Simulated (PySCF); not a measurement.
C₄H₄F₂, SMILES FC1=C(F)CC1. Heavy atoms are numbered as in [F:1][C:2]1=[C:3]([F:4])[CH2:5][CH2:6]1. Hydrogens are named by the atom that carries them.

Coordinates come from a B3LYP-D3(BJ)/def2-SVP optimisation.

These are PySCF with M06-2X/def2-TZVP values and carry that method's errors.

ESP charges are fitted to the potential on shells at 1.4 to 2.0 van der Waals radii. Atomic charges (e), one atom of each kind:

```csv
atom,meta-Löwdin,Mulliken,IAO,ESP fit
F1,…,-0.18,-0.26,-0.17
C2,…,0.17,0.23,0.17
C5 (CH2),…,-0.27,-0.26,-0.25
H on C5,…,0.14,0.15,0.12
```

Question: What belongs in the gaps? (Estimate from the structure and the level; the computed values follow.)

Answer: 
- F1, meta-Löwdin: -0.25
- C2, meta-Löwdin: 0.22
- C5 (CH2), meta-Löwdin: -0.20
- H on C5, meta-Löwdin: 0.12

Computed Mayer and Wiberg (Löwdin basis) orders of the bonds. The Löwdin-basis values depend strongly on the basis set and are inflated here for C–F, which is a single bond, as its Mayer order shows:
```csv
bond,Mayer,Wiberg
F1–C2,1.05,1.79
C2–C3,1.80,1.83
C3–F4,1.05,1.79
C3–C5,1.02,1.17
C2–C6,1.02,1.17
C5–C6,0.91,1.10
```
